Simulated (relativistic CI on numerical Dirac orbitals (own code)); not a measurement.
Electric-dipole transitions in Fl68+

Method of calculation: Dirac-Coulomb-Breit CI, KLI orbitals optimised for each configuration, model QED (radiative potential, 1s self-energy scaled to tabulated hydrogen-like ionisation energies up to Z = 110 and extrapolated), unscaled Slater integrals (own radial code, finite nucleus).

Configurations in the expansion (outside the closed core [Ar] 3d10): 4s2 4p6 4d10, 4s2 4p6 4d9 4f, 4s2 4p5 4d10 4f, 4s 4p6 4d10 4f, 4s2 4p6 4d9 5s, 4s2 4p6 4d9 5p, 4s2 4p6 4d9 5d, 4s2 4p5 4d10 5s, 4s2 4p6 4d9 5f, 4s2 4p6 4d9 5g, 4s2 4p5 4d10 5p, 4s2 4p6 4d9 6s, 4s2 4p5 4d10 5d, 4s2 4p6 4d9 6p, 4s 4p6 4d10 5s, 4s2 4p5 4d10 5f, 4s2 4p6 4d9 6d, 4p6 4d10 4f2, 4p6 4d9 4f3, 4p5 4d10 4f3, 4p6 4d9 4f2 5s, 4p6 4d9 4f2 5p, 4p6 4d9 4f2 5d. Double excitations out of closed p, d and f shells are left out; levels of such configurations are missing from the list, as are those of other unlisted configurations, and high levels can miss mixing partners. These lack a partner that the ground configuration has and come out too high: 4s2 4p5 4d10 5s, 4s2 4p6 4d9 5f, 4s2 4p6 4d9 5g, 4s2 4p5 4d10 5p, 4s2 4p6 4d9 6s.

| λ vac (nm) | Lower | Upper | A (s⁻¹) | E lower (eV) | E upper (eV) |
| --- | --- | --- | --- | --- | --- |
| 0.51555 | 4s2 4p6 4d10 1S_0 [1] | 4s2 4p6 4d9 5f 1P°_1 [93] | 1.60e+14 | 0.00 | 2404.90 |
| 0.54775 | 4s2 4p6 4d10 1S_0 [1] | 4s2 4p6 4d9 5f 1P°_1 [84] | 2.33e+14 | 0.00 | 2263.54 |
| 0.61004 | 4s2 4p6 4d9 4f 3P°_0 [2] | 4s2 4p6 4d9 5g 3D_1 [96] | 6.85e+13 | 386.55 | 2418.95 |
| 0.61004 | 4s2 4p6 4d9 4f 3H°_5 [4] | 4s2 4p6 4d9 5g 3H_5 [106] | 2.10e+13 | 399.19 | 2431.59 |
| 0.61070 | 4s2 4p6 4d9 4f 3P°_1 [3] | 4s2 4p6 4d9 5g 3D_2 [98] | 7.50e+13 | 393.90 | 2424.11 |
| 0.61109 | 4s2 4p6 4d9 4f 3H°_4 [14] | 4s2 4p6 4d9 5g 3I_5 [120] | 1.49e+14 | 560.75 | 2589.63 |
| 0.61129 | 4s2 4p6 4d9 4f 3F°_2 [15] | 4s2 4p6 4d9 5g 1F_3 [121] | 1.07e+14 | 565.24 | 2593.47 |
| 0.61152 | 4s2 4p6 4d9 4f 3D°_2 [5] | 4s2 4p6 4d9 5g 3F_3 [102] | 8.86e+13 | 401.44 | 2428.93 |
| 0.61194 | 4s2 4p6 4d9 4f 3H°_5 [4] | 4s2 4p6 4d9 5g 3I_6 [99] | 1.49e+14 | 399.19 | 2425.28 |
| 0.61225 | 4s2 4p6 4d9 4f 3P°_1 [3] | 4s2 4p6 4d9 5g 3D_1 [96] | 7.71e+13 | 393.90 | 2418.95 |
| 0.61235 | 4s2 4p6 4d9 4f 3F°_3 [6] | 4s2 4p6 4d9 5g 3G_4 [104] | 1.05e+14 | 406.44 | 2431.16 |
| 0.61250 | 4s2 4p6 4d9 4f 3G°_4 [7] | 4s2 4p6 4d9 5g 3H_5 [106] | 1.27e+14 | 407.36 | 2431.59 |
| 0.61263 | 4s2 4p6 4d9 4f 3G°_4 [7] | 4s2 4p6 4d9 5g 3G_4 [104] | 3.84e+13 | 407.36 | 2431.16 |
| 0.61283 | 4s2 4p6 4d9 4f 3G°_3 [16] | 4s2 4p6 4d9 5g 3H_4 [123] | 1.32e+14 | 574.72 | 2597.86 |
| 0.61297 | 4s2 4p6 4d9 4f 3D°_2 [5] | 4s2 4p6 4d9 5g 3D_2 [98] | 6.16e+13 | 401.44 | 2424.11 |
| 0.61303 | 4s2 4p6 4d9 4f 3F°_3 [6] | 4s2 4p6 4d9 5g 3F_3 [102] | 5.47e+13 | 406.44 | 2428.93 |
| 0.62382 | 4s2 4p6 4d9 4f 3P°_2 [17] | 4s2 4p6 4d9 5g 3D_3 [122] | 1.29e+14 | 609.57 | 2597.08 |
| 0.62458 | 4s2 4p6 4d9 4f 1D°_2 [9] | 4s2 4p6 4d9 5g 1F_3 [107] | 1.14e+14 | 449.73 | 2434.81 |
| 0.62473 | 4s2 4p6 4d9 4f 1P°_1 [18] | 4s2 4p6 4d9 5g 1D_2 [125] | 1.02e+14 | 615.33 | 2599.94 |
| 0.62489 | 4s2 4p6 4d9 4f 3H°_6 [8] | 4s2 4p6 4d9 5g 3I_7 [105] | 1.50e+14 | 447.41 | 2431.50 |
| 0.62502 | 4s2 4p6 4d9 4f 3H°_5 [19] | 4s2 4p6 4d9 5g 3I_6 [124] | 1.50e+14 | 615.42 | 2599.11 |
| 0.62511 | 4s2 4p6 4d9 4f 3F°_4 [10] | 4s2 4p6 4d9 5g 1G_4 [110] | 2.92e+13 | 457.20 | 2440.61 |
| 0.62540 | 4s2 4p6 4d9 4f 3F°_3 [20] | 4s2 4p6 4d9 5g 3F_4 [126] | 1.33e+14 | 621.13 | 2603.60 |
| 0.62570 | 4s2 4p6 4d9 4f 3G°_4 [21] | 4s2 4p6 4d9 5g 3H_5 [127] | 1.39e+14 | 623.11 | 2604.65 |
| 0.62571 | 4s2 4p6 4d9 4f 3F°_4 [10] | 4s2 4p6 4d9 5g 3G_5 [108] | 1.25e+14 | 457.20 | 2438.72 |
| 0.62628 | 4s2 4p6 4d9 4f 3G°_5 [11] | 4s2 4p6 4d9 5g 3H_6 [109] | 1.35e+14 | 460.36 | 2440.06 |
| 0.62650 | 4s2 4p6 4d9 4f 3D°_3 [12] | 4s2 4p6 4d9 5g 1G_4 [110] | 1.17e+14 | 461.61 | 2440.61 |
| 0.63134 | 4s2 4p6 4d9 4f 3D°_1 [13] | 4s2 4p6 4d9 5g 1D_2 [111] | 1.03e+14 | 482.69 | 2446.51 |
| 0.69019 | 4s2 4p6 4d10 1S_0 [1] | 4s2 4p6 4d9 5p 1P°_1 [38] | 6.07e+13 | 0.00 | 1796.38 |
| 0.92015 | 4s2 4p6 4d9 4f 3P°_2 [17] | 4s2 4p5 4d10 4f 3D_3 [48] | 2.52e+13 | 609.57 | 1957.00 |
| 0.92177 | 4s2 4p6 4d9 4f 3H°_5 [19] | 4s2 4p5 4d10 4f 3G_4 [49] | 4.69e+13 | 615.42 | 1960.49 |
| 0.92262 | 4s2 4p6 4d9 4f 3H°_4 [14] | 4s2 4p5 4d10 4f 3G_3 [44] | 4.93e+13 | 560.75 | 1904.58 |
| 0.92811 | 4s2 4p6 4d9 4f 3F°_3 [20] | 4s2 4p5 4d10 4f 3D_3 [48] | 2.72e+13 | 621.13 | 1957.00 |
| 1.0178 | 4s2 4p5 4d10 4f 3G_4 [23] | 4s 4p6 4d10 4f 3F°_3 [68] | 3.76e+13 | 938.47 | 2156.65 |
| 1.0178 | 4s2 4p5 4d10 4f 3G_5 [26] | 4s 4p6 4d10 4f 3F°_4 [70] | 3.60e+13 | 986.35 | 2204.49 |
| 2.0149 | 4s2 4p6 4d10 1S_0 [1] | 4s2 4p6 4d9 4f 1P°_1 [18] | 1.48e+13 | 0.00 | 615.33 |
| 2.1325 | 4s2 4p6 4d9 5p 3F°_2 [36] | 4s2 4p6 4d9 5d 3G_3 [65] | 9.46e+12 | 1557.08 | 2138.47 |
| 2.1365 | 4s2 4p6 4d9 5p 3F°_3 [33] | 4s2 4p6 4d9 5d 3G_4 [54] | 9.34e+12 | 1393.82 | 1974.14 |
| 2.2991 | 4s2 4p6 4d9 4f 3H°_5 [4] | 4s2 4p5 4d10 4f 3G_4 [23] | 4.53e+12 | 399.19 | 938.47 |
| 2.3005 | 4s2 4p6 4d9 4f 3H°_6 [8] | 4s2 4p5 4d10 4f 3G_5 [26] | 4.38e+12 | 447.41 | 986.35 |
| 2.3034 | 4s2 4p6 4d9 4f 3G°_5 [11] | 4s2 4p5 4d10 4f 3F_4 [28] | 3.27e+12 | 460.36 | 998.63 |
| 2.3078 | 4s2 4p6 4d9 4f 3G°_4 [7] | 4s2 4p5 4d10 4f 3F_3 [25] | 3.57e+12 | 407.36 | 944.61 |
| 2.3567 | 4s2 4p6 4d9 5s 3D_2 [35] | 4s2 4p6 4d9 5p 3F°_3 [52] | 6.91e+12 | 1441.92 | 1968.01 |
| 2.3575 | 4s2 4p6 4d9 5s 3D_3 [30] | 4s2 4p6 4d9 5p 3F°_4 [40] | 6.85e+12 | 1275.75 | 1801.67 |
| 5.0942 | 4s2 4p6 4d9 5p 3F°_4 [40] | 4s2 4p6 4d9 5d 3G_5 [59] | 1.03e+12 | 1801.67 | 2045.05 |

Terms are leading LS components. Brackets give the number of a level in order of energy, since labels repeat. The list gives strong lines, with weight on those to low levels, without lines whose two gauges differ by over a factor of 2.5, among the lowest 400 of 2658 levels, so that lines to higher ones, which can be the strongest, are missing. Levels whose partners in the same complex of configurations lie outside the list can be far off, and so can their lines. Rates are taken at the computed energies, electric ones in the length gauge.

At this charge energies of transitions that change n are usually good to better than 1 %, and those within a shell (Δn = 0) to a few per cent.

LS names give the leading component of a level, which can be under half, so a name can repeat, a term be missing and a line seem to break the LS rules.

Cost: the run behind this took 4 s on one thread of Arm Neoverse V1. The host was shared, so the time is rough.
